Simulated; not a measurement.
The numbers below are computed, except where a source is named.
Cm12+, 84 electrons, occupied as [Hg] 5f(5/2: 2, 7/2: 0) 6p(1/2: 2, 3/2: 0). Code: a radial shooting solver on a logarithmic mesh with Libxc functionals. Model: Dirac Kohn-Sham, relativistic LDA (MacDonald-Vosko exchange, VWN5 correlation), spin-unpolarised, spherical densities, finite nucleus; Fermi nuclear charge, rms radius 5.8153 fm.

Normalised radial functions P(r) = r R(r) (large component), r in bohr:

```
   r/bohr * 5p1/2 (the largest magnitude, 1.33, reaches the edge; | marks zero)
 0.001227                             |*
  0.00189                             |*
 0.002911                             | *
 0.004449                             |  *
 0.006853                             |   *
  0.01056                             |     *
  0.01613                             |       *
  0.02484                             |        *
  0.03827                             |    *
  0.05848                        *    |
  0.09007                *            |
   0.1387                          *  |
    0.212                             |                *
   0.3266                             |    *
    0.503  *                          |
   0.7686    *                        |
    1.184                       *     |
    1.824                             *
    2.787                             *
    4.293                             *
```

5p1/2: eigenvalue -497.40 eV, 3 radial nodes at r = 0.0490, 0.146, 0.349 bohr, <r> = 0.631 bohr, 90 % of the charge inside 0.895 bohr.

Time and hardware: the run behind this took 0.18 s on one thread (processor not recorded).
